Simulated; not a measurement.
Results of a calculation; reference values are marked as such.
Initial-state core-level shifts of the bohrium ion Bh2+ when its valence configuration changes from [Rn] 5f14 6d4 7s1. Level of theory: Dirac Kohn-Sham, LDA (Slater exchange, Perdew-Wang correlation), spin-unpolarised, spherical densities, point nucleus; open shells fill j = l - 1/2 first (a radial shooting solver on a logarithmic mesh with Libxc functionals). Shifts are changes of the shell-averaged eigenvalues in eV (positive: less bound).

| valence | 3s | 5s | 6s | 6p |
|---|---|---|---|---|
| 5f14 6d3 7s2 | -2.287 | -2.263 | -2.231 | -2.016 |
| 5f13 6d4 7s2 | -10.402 | -9.848 | -6.512 | -5.049 |
| 5f14 6d3 7s1 7p1 | -3.383 | -3.361 | -3.308 | -3.049 |
| 5f13.5 6d4.5 7s1 | -4.208 | -3.957 | -2.330 | -1.680 |
| 5f14 6d3.5 7s1.5 | -1.129 | -1.118 | -1.104 | -0.999 |
| 5f13 6d4 7s1 7p1 | -11.485 | -10.933 | -7.574 | -6.069 |
| 5f13 6d3 7s2 7p1 | -13.978 | -13.381 | -9.940 | -8.193 |
| 5f14 6d5 | +1.709 | +1.700 | +1.708 | +1.566 |
| 5f14 6d4 7p1 | -1.099 | -1.102 | -1.084 | -1.043 |

Time and hardware: 10 timed runs behind this took 0.25 to 0.27 s of wall time each (median 0.26 s), on one thread (processor not recorded).
